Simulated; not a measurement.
`[NH2][AlH][CH]=O` and `O=[CH][AlH][OH]` differ in one atom or group.

PBE0-D4/def2-TZVP geometries, multiplicity 1. Each molecule was computed in one conformer, which needn't be the lowest.

| property | `[NH2][AlH][CH]=O` |
| --- | --- |
| HOMO energy (ωB97M-V/def2-TZVPP) / eV | -8.74 |
| HOMO–LUMO gap (PBE/def2-TZVPP) / eV | 2.10 |
| size of the dipole moment (PBE/def2-TZVPP) / D | 1.59 |
| zero-point energy (PBE0-D4/def2-TZVP) / kJ/mol | 132.0 |
| size of the dipole moment (ωB97M-V/def2-TZVPP) / D | 1.84 |
| LUMO energy (B3LYP/def2-TZVPP) / eV | -2.17 |

Question: Give the same properties after the change, and the shifts. (Estimate.)

Answer: The calculation gave: 
```
                                          property  `O=[CH][AlH][OH]`  shift
             HOMO energy (ωB97M-V/def2-TZVPP) / eV              -8.91  -0.17
               HOMO–LUMO gap (PBE/def2-TZVPP) / eV               2.10   0.00
    size of the dipole moment (PBE/def2-TZVPP) / D               2.53   0.94
    zero-point energy (PBE0-D4/def2-TZVP) / kJ/mol               99.6  -32.4
size of the dipole moment (ωB97M-V/def2-TZVPP) / D               2.81   0.97
               LUMO energy (B3LYP/def2-TZVPP) / eV              -2.33  -0.16
```

The zero-point energy changes by -32.4 kJ/mol with -3 modes. Dipoles are sizes alone; their direction can turn.

B3LYP here is the variant with VWN-RPA as its local correlation; programs differ in this.

Positive LUMOs are unbound, so they and the gaps depend on the basis.

Wall times of runs on species here (7 to 8 atoms): PBE0-D4/def2-TZVPP single point (2 runs), 2.3 to 2.7 s each; B97M-V/def2-TZVPP single point (2 runs), 7 to 9 s each; wB97M-V/def2-TZVPP single point (2 runs), 9 to 10 s each; PBE0-D4/def2-TZVP relaxation (2 runs), 21 to 26 s each; PBE0-D4/def2-TZVP vibrational analysis (2 runs), 73 to 96 s each. They ran on 2 threads of Arm Neoverse V1. The hosts were shared, and the program was a development build.
